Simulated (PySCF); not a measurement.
# Telling isomers of C₆H₉ClO₂ apart by NMR

PySCF calculation with GFN2-xTB structure and NMR shieldings at PBE0/pcSseg-1/GIAO; no relativistic terms, equivalent nuclei averaged, isolated molecule, one conformer.

Shifts are taken against calculated references (same method and geometry level): 1H (31.72 ppm) and 13C (186.93 ppm) vs TMS. Where no couplings were computed, multiplicities follow the n + 1 count of equivalent neighbours, and m marks all less simple cases (inequivalent or close neighbours, rings, F or P nearby). Shifts are as computed. Against solution values, carbons near 30 ppm lie about +3 ppm off and those near 130 ppm about +5 ppm; carbons on Cl a further +6 ppm. Of 1211 compounds with measured shifts, 218 miss one by over three times the rms of a fit or turn the order of signals round; such compounds aren't used in these exercises. Carbons bonded to Cl come out too deshielded.

(1) Tabulate the signals of `C=C(CCl)OC(=O)CC`, `CO[C@@H]1C[C@]1(C)C(=O)Cl`, `CO[C@@]1(C)C[C@@H]1C(=O)Cl`, `CC/C(=C/C(=O)Cl)OC` and their relative energies.

(2) What is the quickest way to tell CO[C@@H]1C[C@]1(C)C(=O)Cl from CC/C(=C/C(=O)Cl)OC?

(3) What is the quickest way to tell C=C(CCl)OC(=O)CC from CO[C@@H]1C[C@]1(C)C(=O)Cl?

(4) What is the quickest way to tell CO[C@@H]1C[C@]1(C)C(=O)Cl from CO[C@@]1(C)C[C@@H]1C(=O)Cl?

Answers

(1) 
```tsv
SMILES	carbon types	δC	δH	E rel. (kcal/mol)
C=C(CCl)OC(=O)CC	2×C 3×CH2 1×CH3	178.4, 159.7, 112.8, 53.2, 32.1, 10.5	6.25 (br s, 1H), 5.49 (br s, 1H), 4.05 (s, 2H), 2.49 (q, 2H), 1.20 (t, 3H)	0.0
CO[C@@H]1C[C@]1(C)C(=O)Cl	2×C 1×CH 1×CH2 2×CH3	180.4, 76.4, 61.7, 35.4, 29.8, 23.8	3.40 (s, 3H), 3.24 (m, 1H), 1.99 (m, 1H), 1.46 (s, 3H), 1.08 (m, 1H)	15.3
CO[C@@]1(C)C[C@@H]1C(=O)Cl	2×C 1×CH 1×CH2 2×CH3	182.1, 76.2, 57.5, 40.0, 31.3, 15.2	3.58 (s, 3H), 2.36 (m, 1H), 1.61 (m, 1H), 1.58 (s, 3H), 1.45 (m, 1H)	11.8
CC/C(=C/C(=O)Cl)OC	2×C 1×CH 1×CH2 2×CH3	183.0, 166.8, 104.3, 55.0, 26.3, 11.1	5.23 (s, 1H), 3.94 (s, 3H), 2.27 (q, 2H), 1.18 (t, 3H)	6.6
```

Energies are electronic energies at PBE0/pcSseg-1 on these geometries, without zero-point or thermal terms, each for the one conformer computed, which needn't be the lowest.

(2) Both give the same number of carbon signals, with the same numbers of each carbon type, so the positions decide. The first has a three-membered-ring carbon (C) at 35.4 ppm, the second a β carbon of an enol-ether or enamine type C=C (CH) at 104.3 ppm. Their most deshielded carbons lie at 180.4 and 183.0 ppm. In the proton spectra the most deshielded non-exchanging signals are 3.40 (s, 3H) and 5.23 (s, 1H).

(3) Both give the same number of carbon signals, but DEPT or the intensities differ. The first has a β carbon of an enol-ether or enamine type C=C (CH2) at 112.8 ppm, the second a three-membered-ring carbon (CH) at 76.4 ppm. Their most deshielded carbons lie at 178.4 and 180.4 ppm. In the proton spectra the most deshielded non-exchanging signals are 6.25 (br s, 1H) and 3.40 (s, 3H).

(4) Both give the same number of carbon signals, with the same numbers of each carbon type, so the positions decide. The first has a three-membered-ring carbon (C) at 35.4 ppm, the second a three-membered-ring carbon (C) at 76.2 ppm. Their most deshielded carbons lie at 180.4 and 182.1 ppm.

Cost: 4 timed runs behind this (PBE0/pcSseg-1 NMR shielding; inputs of 18 atoms) took 29 s to 2.4 min of wall time each, on one thread of AMD EPYC 9R45 or Arm Neoverse N1 (where recorded). Some hosts were shared with other jobs.
